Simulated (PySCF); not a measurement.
Vertical ionisation of several complexes

Computed with PySCF 2.14.0, PBE0, def2-SVP on the ligands and scalar-relativistic core potentials on the metal (def2; Stuttgart 1997 for actinides; CRENBL for Ra), no spin-orbit coupling, vacuum. One electron is taken off at the relaxed geometry; the lower of the one or two spin states computed is given. Charges are Mulliken's.

```
   compound    state  point group  M–first ligand (Å)  ionisation energy (eV)  −ε(HOMO) (eV)  state after  change of charge on M (e)  spin on M after (e)
[Pb(CH3)3]−  singlet          C3v               2.370                    2.08           0.28      doublet                       0.37                 0.49
    [LaF4]−  singlet           Td               2.209                    6.70           4.58      doublet                       0.31                -0.06
[Ra(NH2)3]−  singlet    nearly Cs               2.643                    2.11           0.68      doublet                       0.39                -0.11
 [YbO(OH)]−  singlet           Cs               1.900                    0.52          -0.47      doublet                       0.83                 0.71
    [HgSF]−  singlet          C∞v               2.239                    2.80           0.63      doublet                       0.42                 0.00
```

What follows for compound [AcH4]−, state singlet, point group Td, M–first ligand (Å) 2.297?

ionisation energy (eV): 3.79, −ε(HOMO) (eV): 2.06, state after: doublet, change of charge on M (e): 0.63, spin on M after (e): 0.03.

One start shape was tried for each compound. Distances are means of the shortest metal–ligand contacts. Small gap, closed shell not tested for a spin-broken solution: [YbO(OH)]−. Open shells may have lower solutions than those found. Not shown here to be minima: [Ra(NH2)3]−. Where the spin on M lies well between 0 and 1 the hole is shared, which such functionals overdo.

Cost: 19 timed runs behind this (inputs of 3 to 13 atoms) took 1.3 s to 4 min of wall time each (median 11 s), on 2 threads of various AMD EPYC, Arm Neoverse and Intel Xeon processors. The hosts were shared with other jobs.
